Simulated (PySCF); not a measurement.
**Reading a saddle point**

A first-order saddle point of CH₈AlNO, closed shell, PBE0-D4/def2-TZVP, with one imaginary mode of 1233i cm⁻¹:

```xyz
12
angstrom
Al -0.0834 0.2054 -0.3354
N 1.5104 0.6410 0.5836
C -1.0502 -1.3932 0.2106
O 0.0390 0.7998 -1.9301
H 0.4060 1.3983 0.9246
H -0.5821 1.5845 0.7509
H 1.9212 0.0641 1.3039
H 2.2298 1.1737 0.1131
H -1.1041 -1.4821 1.2998
H -0.5625 -2.2972 -0.1687
H -2.0780 -1.4009 -0.1648
H -0.6459 0.7066 -2.5876
```

Computed with PySCF 2.14 with density fitting (its default auxiliary sets; JK sets also for MP2 and CCSD(T)) (basis: def2-TZVPP and def2-QZVPP); correlated methods freeze the cores. Extrapolation: Hartree–Fock as exp(−7.88 √X), correlation as X^−2.97.

(1) Which contacts change along the imaginary mode, and what lies on either side? (A judgement: the text doesn't fix the answer.)

(2) Which side is lower, and how far does the saddle lie above each? (An estimate is asked for; the value comes from the calculation.)

No T1 diagnostic of these runs exceeds 0.012.

Results:

(1) Computed: The step is CH₆AlNO ([CH3][Al]([NH2])[OH]) + H₂ → CH₅AlO ([CH3][AlH][OH]) + NH₃ (still joined by a long Al–N bond), with the molecules in contact on both sides. Shortening one way: Al1–H6, N2–H5; lengthening the same way: Al1–N2, H5–H6.
```tsv
pair	one side (Å)	saddle (Å)	other side (Å)
Al1–H6	2.88	1.83	1.61
N2–H5	3.00	1.38	1.01
Al1–N2	1.77	1.89	2.05
H5–H6	0.75	1.02	2.88
```

(2) Computed: The side with Al1–H6, N2–H5 short is lower by 8.04 kcal/mol; the saddle lies 30.83 kcal/mol above it and 22.79 kcal/mol above the other (CCSD(T) at an estimated basis limit (MP2 extrapolated from triple and quadruple zeta, plus CCSD(T) − MP2 in triple zeta); electronic energies).

Labels in which every atom is bracketed show which atoms are joined, not bond orders.

For scale, one of the runs: CCSD(T)/def2-TZVPP, 247 basis functions, launched by `OMP_NUM_THREADS=4 python run.py`. The run took 18 min on 4 CPU threads of an Arm Neoverse V1 (shared host), with 4.9 GiB of host memory at its peak.
